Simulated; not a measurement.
## Nudged elastic band run: BF$_{2}$H$_{5}$N$_{2}$

The input (input.yaml):

```yaml
crystal:
  periodic: [false, false, false]
  atoms:
    - { symbol: B, position_ang: [0.053283, -0.197949, 0.102949] }
    - { symbol: "N", position_ang: [0.008537, -0.095372, 1.544474] }
    - { symbol: H, position_ang: [-0.834786, -0.431246, 2.001381] }
    - { symbol: H, position_ang: [0.838254, -0.313429, 2.087021] }
    - { symbol: "N", position_ang: [1.242931, -0.169936, -0.638404] }
    - { symbol: H, position_ang: [2.150179, 0.017212, -0.233573] }
    - { symbol: H, position_ang: [1.225456, -0.103952, -1.64849] }
    - { symbol: F, position_ang: [-1.124965, -0.308565, -0.533815] }
    - { symbol: F, position_ang: [-0.036973, 2.550164, 1.145346] }
    - { symbol: H, position_ang: [-0.065616, 1.651473, 1.451811] }
basis:
  gaussian: { orbitals: def2-SVP }
hamiltonian:
  xc: b3lyp
  dispersion: d4
neb:
  order_check: false
  images: 9
  f_tol: 0.05
  max_iterations: 60
  final_atoms:
    - { symbol: B, position_ang: [0.11760673, 0.58193921, 0.0463187] }
    - { symbol: "N", position_ang: [-0.03216299, 0.19852348, 1.73084203] }
    - { symbol: H, position_ang: [-0.20906205, -0.80251698, 1.83431527] }
    - { symbol: H, position_ang: [0.84841409, 0.41260663, 2.20250768] }
    - { symbol: "N", position_ang: [1.28065461, -0.18379428, -0.43916221] }
    - { symbol: H, position_ang: [1.04768361, -0.8640641, -1.1583888] }
    - { symbol: H, position_ang: [2.03412911, 0.40343009, -0.78785221] }
    - { symbol: F, position_ang: [-1.11744804, 0.17679113, -0.42835215] }
    - { symbol: F, position_ang: [0.27639181, 1.95530568, 0.10049466] }
    - { symbol: H, position_ang: [-0.78990686, 0.72017914, 2.17797705] }
  initial_path:
    images:
      - { positions_ang: [[0.053283, -0.197949, 0.102949], [0.008537, -0.095372, 1.544474], [-0.834786, -0.431246, 2.001381], [0.838254, -0.313429, 2.087021], [1.242931, -0.169936, -0.638404], [2.150179, 0.017212, -0.233573], [1.225456, -0.103952, -1.64849], [-1.124965, -0.308565, -0.533815], [-0.036973, 2.550164, 1.145346], [-0.065616, 1.651473, 1.451811]] }
      - { positions_ang: [[0.04148557, -0.15887741, 0.08337357], [0.0085253, -0.07321414, 1.61656591], [-0.84110488, -0.3939499, 2.08989866], [0.84885317, -0.19361382, 2.15478094], [1.26049317, -0.13979578, -0.6666839], [2.07797214, -0.17476848, -0.39211653], [1.33763192, 0.09540603, -1.53280603], [-1.13070641, -0.24703764, -0.55633645], [-0.06838485, 2.34562095, 1.0168392], [-0.07846514, 1.53863019, 1.46518462]] }
      - { positions_ang: [[0.02968814, -0.11980583, 0.06379814], [0.00851361, -0.05105628, 1.68865783], [-0.84742375, -0.3566538, 2.17841631], [0.85945234, -0.07379864, 2.22254089], [1.27805534, -0.10965555, -0.6949638], [2.00576529, -0.36674897, -0.55066005], [1.44980784, 0.29476406, -1.41712206], [-1.13644782, -0.18551028, -0.57885789], [-0.09979669, 2.14107791, 0.8883324], [-0.09131429, 1.42578738, 1.47855824]] }
      - { positions_ang: [[0.0178907, -0.08073424, 0.04422271], [0.00850191, -0.02889842, 1.76074974], [-0.85374263, -0.31935771, 2.26693397], [0.87005152, 0.04601654, 2.29030083], [1.29561751, -0.07951533, -0.72324371], [1.93355843, -0.55872945, -0.70920358], [1.56198376, 0.49412209, -1.30143809], [-1.14218924, -0.12398292, -0.60137934], [-0.13120854, 1.93653486, 0.75982561], [-0.10416343, 1.31294458, 1.49193186]] }
      - { positions_ang: [[0.00609327, -0.04166266, 0.02464728], [0.00849021, -0.00674055, 1.83284166], [-0.8600615, -0.28206161, 2.35545163], [0.88065069, 0.16583172, 2.35806077], [1.31317968, -0.04937511, -0.75152361], [1.86135158, -0.75070993, -0.8677471], [1.67415968, 0.69348012, -1.18575413], [-1.14793065, -0.06245556, -0.62390079], [-0.16262038, 1.73199181, 0.63131881], [-0.11701257, 1.20010177, 1.50530548]] }
      - { positions_ang: [[-0.00570416, -0.00259107, 0.00507185], [0.00847852, 0.01541731, 1.90493357], [-0.86638038, -0.24476551, 2.44396928], [0.89124986, 0.2856469, 2.42582072], [1.33074185, -0.01923488, -0.77980351], [1.78914472, -0.94269041, -1.02629063], [1.7863356, 0.89283815, -1.07007016], [-1.15367206, -0.0009282, -0.64642224], [-0.19403223, 1.52744876, 0.50281201], [-0.12986172, 1.08725896, 1.5186791]] }
      - { positions_ang: [[0.01895802, 0.11431499, 0.01332122], [0.00035022, 0.05203854, 1.87011526], [-0.73491671, -0.3563158, 2.32203848], [0.88268271, 0.31103885, 2.38115811], [1.3207244, -0.05214676, -0.71167525], [1.6408525, -0.92696515, -1.05271026], [1.8358943, 0.79495654, -1.01362657], [-1.14642726, 0.03461566, -0.60280822], [-0.09994742, 1.61302015, 0.42234854], [-0.26187075, 1.013843, 1.65053869]] }
      - { positions_ang: [[0.0436202, 0.23122104, 0.02157059], [-0.00777809, 0.08865978, 1.83529695], [-0.60345305, -0.4678661, 2.20010768], [0.87411555, 0.33643079, 2.3364955], [1.31070695, -0.08505864, -0.64354699], [1.49256027, -0.91123989, -1.0791299], [1.885453, 0.69707493, -0.95718298], [-1.13918245, 0.07015953, -0.5591942], [-0.00586261, 1.69859153, 0.34188507], [-0.39387978, 0.94042703, 1.78239828]] }
      - { positions_ang: [[0.06828237, 0.3481271, 0.02981996], [-0.01590639, 0.12528101, 1.80047864], [-0.47198938, -0.57941639, 2.07817688], [0.8655484, 0.36182274, 2.2918329], [1.3006895, -0.11797052, -0.57541873], [1.34426805, -0.89551462, -1.10554953], [1.9350117, 0.59919331, -0.90073939], [-1.13193765, 0.1057034, -0.51558019], [0.0882222, 1.78416291, 0.2614216], [-0.52588881, 0.86701107, 1.91425787]] }
      - { positions_ang: [[0.09294455, 0.46503315, 0.03806933], [-0.02403469, 0.16190224, 1.76566034], [-0.34052572, -0.69096669, 1.95624608], [0.85698124, 0.38721468, 2.24717029], [1.29067206, -0.1508824, -0.50729047], [1.19597583, -0.87978936, -1.13196917], [1.9845704, 0.5013117, -0.8442958], [-1.12469285, 0.14124726, -0.47196617], [0.18230701, 1.86973429, 0.18095813], [-0.65789783, 0.7935951, 2.04611746]] }
      - { positions_ang: [[0.11760673, 0.58193921, 0.0463187], [-0.03216299, 0.19852348, 1.73084203], [-0.20906205, -0.80251698, 1.83431527], [0.84841409, 0.41260663, 2.20250768], [1.28065461, -0.18379428, -0.43916221], [1.04768361, -0.8640641, -1.1583888], [2.03412911, 0.40343009, -0.78785221], [-1.11744804, 0.17679113, -0.42835215], [0.27639181, 1.95530568, 0.10049466], [-0.78990686, 0.72017914, 2.17797705]] }
```

Run as:

```bash
$ dft run input.yaml --threads 2 --pin off --max-ram 3072MiB --backend cpu --events-out ev --progress --plain --runs-dir out
```

Output, in part (warnings, iteration lines, the closing report on the highest movable image, with atoms numbered from 0):

```
NEB end point (image 0): max|allowed force component| = 1.739e-2 eV/Å (the criterion of neb.relax_end_points is 1.000e-2)
NEB end point (image 10): max|allowed force component| = 1.697e-2 eV/Å (the criterion of neb.relax_end_points is 1.000e-2)
NEB iter   1: max|band force component| = 2.323e1 eV/Å  barrier→ = 4.7275 eV  barrier← = 5.3620 eV  Δτ_max = 0.2000 Å  (284 SCF iters)
NEB iter   2: max|band force component| = 2.497e0 eV/Å  barrier→ = 1.6376 eV  barrier← = 2.2721 eV  Δτ_max = 0.2000 Å  (291 SCF iters)
NEB iter   3: max|band force component| = 1.893e0 eV/Å  barrier→ = 1.0605 eV  barrier← = 1.6950 eV  Δτ_max = 0.1979 Å  (263 SCF iters)
NEB iter   4: max|band force component| = 1.098e0 eV/Å  barrier→ = 0.9555 eV  barrier← = 1.5900 eV  Δτ_max = 0.1962 Å  (258 SCF iters)
NEB iter   5: max|band force component| = 9.728e-1 eV/Å  barrier→ = 0.8869 eV  barrier← = 1.5214 eV  Δτ_max = 0.1941 Å  (258 SCF iters)
NEB iter   6: max|band force component| = 9.913e-1 eV/Å  barrier→ = 0.8531 eV  barrier← = 1.4876 eV  Δτ_max = 0.0464 Å  (255 SCF iters)
NEB iter   7: max|band force component| = 7.157e-1 eV/Å  barrier→ = 0.8222 eV  barrier← = 1.4568 eV  CI = image 4  Δτ_max = 0.0993 Å  (268 SCF iters)
NEB iter   8: max|band force component| = 2.509e-1 eV/Å  barrier→ = 0.8518 eV  barrier← = 1.4863 eV  CI = image 4  Δτ_max = 0.0416 Å  (263 SCF iters)
NEB iter   9: max|band force component| = 1.335e-1 eV/Å  barrier→ = 0.8469 eV  barrier← = 1.4814 eV  CI = image 4  Δτ_max = 0.0467 Å  (262 SCF iters)
NEB iter  10: max|band force component| = 1.308e-1 eV/Å  barrier→ = 0.8388 eV  barrier← = 1.4734 eV  CI = image 4  Δτ_max = 0.1114 Å  (257 SCF iters)
NEB iter  11: max|band force component| = 1.182e-1 eV/Å  barrier→ = 0.8262 eV  barrier← = 1.4607 eV  CI = image 4  Δτ_max = 0.1408 Å  (263 SCF iters)
NEB iter  12: max|band force component| = 1.770e-1 eV/Å  barrier→ = 0.8078 eV  barrier← = 1.4423 eV  CI = image 4  Δτ_max = 0.1736 Å  (262 SCF iters)
NEB iter  13: max|band force component| = 2.740e-1 eV/Å  barrier→ = 0.7867 eV  barrier← = 1.4212 eV  CI = image 4  Δτ_max = 0.0879 Å  (260 SCF iters)
NEB iter  14: max|band force component| = 2.930e-1 eV/Å  barrier→ = 0.7725 eV  barrier← = 1.4070 eV  CI = image 4  Δτ_max = 0.0875 Å  (266 SCF iters)
NEB iter  15: max|band force component| = 2.606e-1 eV/Å  barrier→ = 0.7507 eV  barrier← = 1.3852 eV  CI = image 4  Δτ_max = 0.1730 Å  (265 SCF iters)
NEB iter  16: max|band force component| = 5.777e-1 eV/Å  barrier→ = 0.7039 eV  barrier← = 1.3384 eV  CI = image 4  Δτ_max = 0.0876 Å  (257 SCF iters)
NEB iter  17: max|band force component| = 7.062e-1 eV/Å  barrier→ = 0.6937 eV  barrier← = 1.3282 eV  CI = image 4  Δτ_max = 0.0873 Å  (263 SCF iters)
NEB iter  18: max|band force component| = 4.623e-1 eV/Å  barrier→ = 0.6900 eV  barrier← = 1.3246 eV  CI = image 4  Δτ_max = 0.0877 Å  (267 SCF iters)
NEB iter  19: max|band force component| = 1.848e-1 eV/Å  barrier→ = 0.6884 eV  barrier← = 1.3229 eV  CI = image 4  Δτ_max = 0.1741 Å  (261 SCF iters)
NEB iter  20: max|band force component| = 2.829e-1 eV/Å  barrier→ = 0.6879 eV  barrier← = 1.3224 eV  CI = image 4  Δτ_max = 0.0214 Å  (239 SCF iters)
NEB iter  21: max|band force component| = 8.545e-2 eV/Å  barrier→ = 0.6877 eV  barrier← = 1.3222 eV  CI = image 4  Δτ_max = 0.0524 Å  (229 SCF iters)
NEB iter  22: max|band force component| = 5.552e-2 eV/Å  barrier→ = 0.6877 eV  barrier← = 1.3222 eV  CI = image 4  Δτ_max = 0.0871 Å  (229 SCF iters)
NEB iter  23: max|band force component| = 5.015e-2 eV/Å  barrier→ = 0.6877 eV  barrier← = 1.3222 eV  CI = image 4  Δτ_max = 0.0878 Å  (221 SCF iters)
NEB iter  24: max|band force component| = 9.044e-2 eV/Å  barrier→ = 0.6877 eV  barrier← = 1.3222 eV  CI = image 4  Δτ_max = 0.0440 Å  (216 SCF iters)
NEB iter  25: max|band force component| = 7.793e-2 eV/Å  barrier→ = 0.6877 eV  barrier← = 1.3222 eV  CI = image 4  Δτ_max = 0.0439 Å  (219 SCF iters)
NEB iter  26: max|band force component| = 6.002e-2 eV/Å  barrier→ = 0.6877 eV  barrier← = 1.3222 eV  CI = image 4  Δτ_max = 0.0439 Å  (217 SCF iters)
NEB iter  27: max|band force component| = 6.961e-2 eV/Å  barrier→ = 0.6877 eV  barrier← = 1.3222 eV  CI = image 4  Δτ_max = 0.0439 Å  (214 SCF iters)
NEB iter  28: max|band force component| = 8.063e-2 eV/Å  barrier→ = 0.6877 eV  barrier← = 1.3222 eV  CI = image 4  Δτ_max = 0.0439 Å  (215 SCF iters)
NEB iter  29: max|band force component| = 9.622e-2 eV/Å  barrier→ = 0.6877 eV  barrier← = 1.3222 eV  CI = image 4  Δτ_max = 0.0876 Å  (211 SCF iters)
NEB iter  30: max|band force component| = 1.183e-1 eV/Å  barrier→ = 0.6877 eV  barrier← = 1.3222 eV  CI = image 4  Δτ_max = 0.1736 Å  (208 SCF iters)
NEB iter  31: max|band force component| = 1.466e-1 eV/Å  barrier→ = 0.6877 eV  barrier← = 1.3222 eV  CI = image 4  Δτ_max = 0.0877 Å  (207 SCF iters)
NEB iter  32: max|band force component| = 1.072e-1 eV/Å  barrier→ = 0.6877 eV  barrier← = 1.3222 eV  CI = image 4  Δτ_max = 0.0878 Å  (210 SCF iters)
NEB iter  33: max|band force component| = 1.015e-1 eV/Å  barrier→ = 0.6877 eV  barrier← = 1.3222 eV  CI = image 4  Δτ_max = 0.0871 Å  (206 SCF iters)
NEB iter  34: max|band force component| = 2.284e-1 eV/Å  barrier→ = 0.6877 eV  barrier← = 1.3222 eV  CI = image 4  Δτ_max = 0.0438 Å  (207 SCF iters)
NEB iter  35: max|band force component| = 2.509e-1 eV/Å  barrier→ = 0.6877 eV  barrier← = 1.3222 eV  CI = image 4  Δτ_max = 0.0390 Å  (208 SCF iters)
NEB iter  36: max|band force component| = 2.964e-1 eV/Å  barrier→ = 0.6877 eV  barrier← = 1.3222 eV  CI = image 4  Δτ_max = 0.0871 Å  (211 SCF iters)
NEB iter  37: max|band force component| = 2.405e-1 eV/Å  barrier→ = 0.6877 eV  barrier← = 1.3222 eV  CI = image 4  Δτ_max = 0.0809 Å  (202 SCF iters)
NEB iter  38: max|band force component| = 2.034e-1 eV/Å  barrier→ = 0.6877 eV  barrier← = 1.3222 eV  CI = image 4  Δτ_max = 0.0873 Å  (190 SCF iters)
NEB iter  39: max|band force component| = 1.405e-1 eV/Å  barrier→ = 0.6877 eV  barrier← = 1.3222 eV  CI = image 4  Δτ_max = 0.0876 Å  (186 SCF iters)
NEB iter  40: max|band force component| = 7.500e-2 eV/Å  barrier→ = 0.6877 eV  barrier← = 1.3222 eV  CI = image 4  Δτ_max = 0.0876 Å  (199 SCF iters)
NEB iter  41: max|band force component| = 1.015e-1 eV/Å  barrier→ = 0.6877 eV  barrier← = 1.3222 eV  CI = image 4  Δτ_max = 0.0440 Å  (206 SCF iters)
NEB iter  42: max|band force component| = 7.335e-2 eV/Å  barrier→ = 0.6877 eV  barrier← = 1.3222 eV  CI = image 4  Δτ_max = 0.0440 Å  (187 SCF iters)
NEB iter  43: max|band force component| = 7.219e-2 eV/Å  barrier→ = 0.6877 eV  barrier← = 1.3222 eV  CI = image 4  Δτ_max = 0.0220 Å  (211 SCF iters)
NEB iter  44: max|band force component| = 2.476e-2 eV/Å  barrier→ = 0.6877 eV  barrier← = 1.3222 eV  CI = image 4  Δτ_max = 0.0000 Å  (436 SCF iters)
Total energy: -9168.52616934 eV, -336.9371220728 hartree
Atom 0 at     0.043965     0.194252     0.134158 Å, force    -0.000003    -0.000004     0.000002 eV/Å
Atom 1 at     0.006204     0.004767     1.669748 Å, force     0.000003     0.000001     0.000000 eV/Å
Atom 2 at    -0.859033    -0.417821     2.004038 Å, force    -0.000000     0.000003    -0.000000 eV/Å
Atom 3 at     0.808739    -0.456391     2.093749 Å, force    -0.000000    -0.000003    -0.000001 eV/Å
Atom 4 at     1.237478    -0.135614    -0.570666 Å, force     0.000003     0.000001     0.000001 eV/Å
Atom 5 at     2.138210     0.096837    -0.167768 Å, force     0.000001     0.000003    -0.000000 eV/Å
Atom 6 at     1.233741     0.044768    -1.569732 Å, force    -0.000002    -0.000001    -0.000000 eV/Å
Atom 7 at    -1.151087     0.032320    -0.469325 Å, force    -0.000002    -0.000001    -0.000004 eV/Å
Atom 8 at     0.002721     1.977196     0.611083 Å, force     0.000002    -0.000001     0.000002 eV/Å
Atom 9 at    -0.004636     1.258086     1.543415 Å, force    -0.000001     0.000002     0.000001 eV/Å
Dipole moment:     0.402735    -0.419002     0.500043 e Å
```

The forces met the threshold. The profile has 3 maxima (images 4, 7, 9) with wells between them (images 6, 8): this band takes more than one step, which may be the mechanism or a detour left from its start path. Neighbouring images differ by up to 1.3 eV, so the band resolves the path poorly. A vibrational analysis at the climbing image gives one clearly imaginary mode, 979i cm⁻¹: a first-order saddle point. The orbitals stay closed-shell, which can raise the energy where a bond breaks towards radicals; this wasn't checked here.

Final band (atoms are numbered from 1 in the order of the input):

| image | path coordinate (Å) | energy (eV) | F9–H10 (Å) | B1–F9 (Å) | N2–H10 (Å) |
| --- | --- | --- | --- | --- | --- |
| 0 | 0.00 | 0.00 | 0.95 | 2.94 | 1.75 |
| 1 | 0.30 | 0.02 | 0.95 | 2.75 | 1.75 |
| 2 | 0.60 | 0.11 | 0.96 | 2.47 | 1.66 |
| 3 | 0.90 | 0.39 | 1.01 | 2.14 | 1.49 |
| 4 | 1.20 | 0.69 | 1.18 | 1.85 | 1.26 |
| 5 | 2.72 | -0.61 | 2.42 | 1.39 | 1.02 |
| 6 | 4.24 | -0.62 | 2.50 | 1.39 | 1.02 |
| 7 | 5.76 | -0.34 | 2.63 | 1.39 | 1.02 |
| 8 | 7.27 | -0.62 | 2.64 | 1.38 | 1.02 |
| 9 | 8.78 | -0.61 | 2.42 | 1.38 | 1.02 |
| 10 | 10.29 | -0.63 | 2.64 | 1.38 | 1.02 |

Run time: 7.5 min on 2 threads of Intel(R) Xeon(R) 6975P-C (Granite Rapids) (shared host), peak memory 0.21 GiB.
